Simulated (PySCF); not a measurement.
Electric field gradients and quadrupole coupling constants

Species: Cu(hfac)(CO), C6HCuF6O3 (singlet state).
Geometry (PBE0-D3(BJ)/def2-SVP, Å), atoms numbered from 1 in this order:
```xyz
17
C6HCuF6O3 angstrom
Cu    -1.136   -2.027    0.257
O      0.745   -1.575   -0.037
C      1.165   -0.401   -0.171
C      2.690   -0.315   -0.332
F      3.106   -1.174   -1.254
F      3.280   -0.625    0.822
F      3.098    0.903   -0.687
C      0.432    0.789   -0.156
C     -0.955    0.815    0.058
C     -1.610    2.208    0.110
F     -2.921    2.119    0.239
F     -1.340    2.895   -1.001
F     -1.130    2.902    1.144
O     -1.730   -0.150    0.231
H      0.957    1.731   -0.298
C     -2.051   -3.568    0.492
O     -2.630   -4.528    0.645
```

Field gradients from the PBE0/pcSseg-1 (pcSseg-2 on Cu) density (PySCF, non-relativistic), principal values in atomic units, ordered |Vxx| ≤ |Vyy| ≤ |Vzz|:

```csv
atom,Vxx,Vyy,Vzz
Cu1,-0.5281,-0.6223,1.1503
O2,0.3379,1.0696,-1.4075
O14,0.4587,1.0143,-1.4730
O17,0.1507,0.3490,-0.4997
```

**Question.** Find the asymmetry η = (Vxx − Vyy)/Vzz and the couplings χ = eQV/h (234.96 MHz × Q in barn × V in au), with Q(63Cu) = −0.22 b, Q(17O) = −0.0256 b.

**Answer.** 
```
atom                 environment  nucleus     η  χzz (MHz)  χxx (MHz)  χyy (MHz)
 Cu1  copper bonded to C and 2 O     63Cu  0.08     -59.46      27.30      32.17
  O2   oxygen bonded to C and Cu      17O  0.52       8.47      -2.03      -6.43
 O14   oxygen bonded to C and Cu      17O  0.38       8.86      -2.76      -6.10
 O17          oxygen bonded to C      17O  0.40      3.006     -0.907     -2.099
```

**Question.** What is Vzz at O14 in SI units (1 au = 9.71736 × 10²¹ V/m²)?

**Answer.** -1.4730 au = -14.314 × 10²¹ V/m².

**Question.** What couplings would deuterons (Q(2H) = 0.00286 b) have in place of the hydrogens, at this geometry?

**Answer.** 
```
atom  bonded to  bond length (Å)  Vzz (au)     η  χzz (kHz)
 H15         C8            1.088    0.3052  0.15        205
```

Geometry: PBE0-D3(BJ)/def2-SVP; no solvent, vibrations or thermal averaging. With a basis this small, the couplings can be 20 % off. Field gradients at transition-metal nuclei can change strongly with the functional.

Timing: the PBE0/pcSseg-1 Cu:pcSseg-2 NMR shielding run behind this (17 atoms in its input) took 1.8 min of wall time on 2 threads of Intel Xeon Platinum 8488C, with a peak memory of 2.8 GiB. The host was shared with other jobs, which can slow a run.
